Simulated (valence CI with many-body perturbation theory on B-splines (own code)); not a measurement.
# Ds²⁹⁺ in brief

Level of theory: relativistic CI+MBPT: three valence electrons over a frozen Dirac-Fock core [Xe] 4f14 5d10, radial functions for each j: 7 s, 7 p, 7 d, 7 f, 4 g, 2 h, with the one-electron correlation potential Σ1, the two-electron term Σ2, the three-electron term Σ3, Breit, model QED; selected CI, second order for the rest, scaled by the run's own slope (own B-spline code, finite nucleus).

No measured spectrum was set against this ion. As an estimate, large intervals hold to a few tenths of a per cent, small ones and those within an open d or f shell to about a per cent. Excitations out of the core, of the other parity, are not computed and may begin above about 154 eV (a cautious bound); beyond it only levels of the ground parity were kept, without lifetimes. The start configuration was taken from a lighter ion of the sequence.

Levels are named by their leading jj configuration (3d3/2^4 stands for four electrons in 3d with j = 3/2), which in mixed levels can hold well under half, so a name can repeat and another be missing.

Rates and lifetimes use the calculated energies. Strong lines usually hold to 10 to 20 %, long lifetimes can be off by a factor of two.

(1) What is the ground level?

(2) Name the longest-lived excited levels whose lifetime is computed, and their main decay.

(3) How well does LS coupling describe the low levels?

(4) What is the ionisation energy?

(5) Where does the other parity begin?

Answers

(1) (5f5/2^3) J=9/2, composition 62 % 5f3 4I° + 31 % 5f3 2H° + 5 % 5f3 2G°, g = 0.807.

(2) (5f5/2^3) J=5/2 at 41851 cm⁻¹ lives 202 ms, mostly by M1 to (5f5/2^3) J=3/2; (5f5/2^2 5f7/2) J=15/2 at 90158 cm⁻¹ lives 43.3 ms, mostly by M1 to (5f5/2^2 5f7/2) J=13/2; (5f5/2^2 5f7/2) J=13/2 at 76857 cm⁻¹ lives 4.42 ms, mostly by M1 to (5f5/2^2 5f7/2) J=11/2. The lifetime of (5f5/2^3) J=3/2 is too uncertain to give, and may be longer.

(3) Among the lowest 20 levels the leading LS term, summed over configurations, holds 52 % on average. For single configurations the figures are 52 % in LS and 95 % in jj coupling. Terms mix most in the J = 9/2 level at 107520 cm⁻¹, where the leading one holds 33 %.

(4) 782.2 eV.

(5) At (5f5/2^2 6s) J=7/2, 73723 cm⁻¹.

Cost: the calculation behind this took 95 s of wall time on one thread of Intel Xeon at 2.3 GHz. The host was shared with other jobs, which can slow a run.
